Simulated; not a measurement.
Program: an electronic-structure code.

Input file:

```yaml
crystal:
  periodic: [false, false, false]
  atoms:
    - { symbol: B, position_ang: [-1.715231, 0.370296, 0.381491] }
    - { symbol: C, position_ang: [-0.228082, 0.669868, 0.425021] }
    - { symbol: Al, position_ang: [0.608498, -1.120462, 0.873987] }
    - { symbol: Si, position_ang: [0.763766, 0.551603, -1.141712] }
    - { symbol: H, position_ang: [-2.178134, -0.314075, -0.494798] }
    - { symbol: H, position_ang: [-2.449292, 0.768762, 1.246574] }
    - { symbol: H, position_ang: [0.128564, 1.415646, 1.143675] }
    - { symbol: H, position_ang: [-0.153794, -2.463102, 0.517013] }
    - { symbol: H, position_ang: [1.935873, -1.034817, 1.740635] }
    - { symbol: H, position_ang: [1.462025, -0.828702, -0.999107] }
    - { symbol: H, position_ang: [0.00561, 0.426034, -2.408794] }
    - { symbol: H, position_ang: [1.897197, 1.503649, -1.249985] }
basis:
  gaussian: { orbitals: "6-31G*" }
hamiltonian:
  xc: r2scan
  dispersion: d4
neb:
  order_check: false
  images: 7
  f_tol: 0.05
  max_iterations: 8
  initial_path: idpp
  final_atoms:
    - { symbol: B, position_ang: [-1.74625895, 0.17607259, 0.38664209] }
    - { symbol: C, position_ang: [-0.31657508, 0.6825751, 0.33351874] }
    - { symbol: Al, position_ang: [0.77566213, -0.88789804, 1.00068245] }
    - { symbol: Si, position_ang: [0.65869116, 0.48046576, -1.23504127] }
    - { symbol: H, position_ang: [-2.11926813, -0.68850193, -0.36426301] }
    - { symbol: H, position_ang: [-2.51691284, 0.59334383, 1.21004142] }
    - { symbol: H, position_ang: [-0.06081358, 1.56801455, 0.92590458] }
    - { symbol: H, position_ang: [0.21464239, -2.36335879, 0.85342484] }
    - { symbol: H, position_ang: [2.08553041, -0.49290392, 1.80695291] }
    - { symbol: H, position_ang: [-0.09182125, 0.06131852, -2.44216512] }
    - { symbol: H, position_ang: [1.63577123, 1.5614693, -1.51852243] }
    - { symbol: H, position_ang: [1.55835251, -0.74589696, -0.9231752] }
  relax_end_points: true
```

Command:

```bash
$ dft run input.yaml --threads 2 --pin off --max-ram 3072MiB --backend cpu --events-out ev --progress --plain --runs-dir out
```

Does this input run?

The program refused the input.

```
Error: invalid value for `basis.gaussian`: such a run doesn't read neb.relax_end_points; remove what it names
```

Time and hardware: the r2SCAN-D4/6-31G* path search behind this (12 atoms in its input) lasted 0.03 s of wall time on 2 threads of Intel Xeon Platinum 8488C (Sapphire Rapids). The host was shared, so the time is rough. The program was a development build.
